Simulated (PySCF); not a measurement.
F6In2, singlet, at a GFN2-xTB geometry (such geometries of metal compounds can be far from the true shape) (all electrons, no relativity); PBE/STO-3G (PySCF).

PySCF was given this input:
```python
from pyscf import gto, scf, dft

mol = gto.M(
    atom='''
In    1.740992   -0.014580   -0.010754
In   -1.740992    0.014580    0.010754
F     0.011009    1.318108   -0.004677
F     2.571538    0.704504    1.597160
F     2.539455   -0.747304   -1.628729
F    -0.011009   -1.318108    0.004677
F    -2.551486   -0.693206    1.633841
F    -2.559506    0.736007   -1.602272
''',
    basis='sto-3g',
    charge=0,
    spin=0,
    verbose=3,
)

mf = dft.RKS(mol)
mf.xc = 'pbe'
mf.kernel()
mf.analyze()
```

The log (banner, timings and long lists left out):

```
converged SCF energy = -11958.4707758722
**** MO energy ****
MO #1   energy= -973.950365493048  occ= 2
MO #2   energy= -973.950365271936  occ= 2
MO #3   energy= -140.658089303282  occ= 2
MO #4   energy= -140.657847065946  occ= 2
MO #5   energy= -133.691656469343  occ= 2
MO #6   energy= -133.69165614578   occ= 2
MO #7   energy= -133.69082342732   occ= 2
MO #8   energy= -133.690820443848  occ= 2
MO #9   energy= -133.690217319973  occ= 2
MO #10  energy= -133.690204538609  occ= 2
MO #11  energy= -25.2426085086534  occ= 2
MO #12  energy= -25.2417460170832  occ= 2
MO #13  energy= -23.8975310649199  occ= 2
MO #14  energy= -23.8971325130782  occ= 2
MO #15  energy= -23.8374101722872  occ= 2
MO #16  energy= -23.837378078807   occ= 2
MO #17  energy= -23.8371965682192  occ= 2
MO #18  energy= -23.8371956087282  occ= 2
MO #19  energy= -22.673926656771   occ= 2
MO #20  energy= -22.6739111452525  occ= 2
MO #21  energy= -22.6695185000297  occ= 2
MO #22  energy= -22.6690029164234  occ= 2
MO #23  energy= -22.6688848567964  occ= 2
MO #24  energy= -22.6687595996633  occ= 2
MO #25  energy= -15.1381955837412  occ= 2
MO #26  energy= -15.1381954000236  occ= 2
MO #27  energy= -15.136860312909   occ= 2
MO #28  energy= -15.1368585689485  occ= 2
MO #29  energy= -15.1360428072585  occ= 2
MO #30  energy= -15.1360419431095  occ= 2
MO #31  energy= -15.1333519092088  occ= 2
MO #32  energy= -15.1333502193307  occ= 2
MO #33  energy= -15.1331298510864  occ= 2
MO #34  energy= -15.1331276614638  occ= 2
MO #35  energy= -3.36387134820415  occ= 2
MO #36  energy= -3.3637626570068   occ= 2
MO #37  energy= -2.3427084649474   occ= 2
MO #38  energy= -2.3426954908017   occ= 2
MO #39  energy= -2.33807122297923  occ= 2
MO #40  energy= -2.33804533113392  occ= 2
MO #41  energy= -2.33596206087058  occ= 2
MO #42  energy= -2.33585269208515  occ= 2
MO #43  energy= -0.925720116826435 occ= 2
MO #44  energy= -0.910593658916514 occ= 2
MO #45  energy= -0.878388858120983 occ= 2
MO #46  energy= -0.877867667965406 occ= 2
MO #47  energy= -0.87515280327367  occ= 2
MO #48  energy= -0.875141489217155 occ= 2
MO #49  energy= -0.271834659334701 occ= 2
MO #50  energy= -0.234100687199795 occ= 2
MO #51  energy= -0.23326148982328  occ= 2
MO #52  energy= -0.208816522853366 occ= 2
MO #53  energy= -0.20763930296197  occ= 2
MO #54  energy= -0.195706342125474 occ= 2
MO #55  energy= -0.19554481465304  occ= 2
MO #56  energy= -0.167094685091525 occ= 2
MO #57  energy= -0.166134514759873 occ= 2
MO #58  energy= -0.160300807543052 occ= 2
MO #59  energy= -0.159308408247083 occ= 2
MO #60  energy= -0.157101983303545 occ= 2
MO #61  energy= -0.153614362163314 occ= 2
MO #62  energy= -0.153613685206487 occ= 2
MO #63  energy= -0.148656215249817 occ= 2
MO #64  energy= -0.142456069193699 occ= 2
MO #65  energy= -0.131773729540518 occ= 2
MO #66  energy= -0.123341095046308 occ= 2
MO #67  energy= -0.11914970231109  occ= 2
MO #68  energy= -0.102425026173836 occ= 2
MO #69  energy= -0.10015278195413  occ= 2
MO #70  energy= -0.0864701497284435 occ= 2
MO #71  energy= -0.0771722279994114 occ= 2
MO #72  energy= -0.077146744548821 occ= 2
MO #73  energy= -0.0741536277384906 occ= 2
MO #74  energy= -0.0710503449154321 occ= 2
MO #75  energy= -0.0709546391400959 occ= 2
MO #76  energy= -0.0698340663144262 occ= 2
MO #77  energy= 0.0668177389601875 occ= 0
MO #78  energy= 0.102565044113696  occ= 0
MO #79  energy= 0.108220942736539  occ= 0
MO #80  energy= 0.151210697736062  occ= 0
MO #81  energy= 0.209584838237959  occ= 0
MO #82  energy= 0.283411553051528  occ= 0
MO #83  energy= 0.305430905687525  occ= 0
MO #84  energy= 0.306146917252367  occ= 0
 ** Mulliken atomic charges  **
charge of    0In =      0.37524
charge of    1In =      0.37524
charge of    2F =     -0.11415
charge of    3F =     -0.13054
charge of    4F =     -0.13054
charge of    5F =     -0.11415
charge of    6F =     -0.13055
charge of    7F =     -0.13054
Dipole moment(X, Y, Z, Debye):  0.00002,  0.00001, -0.00005
```
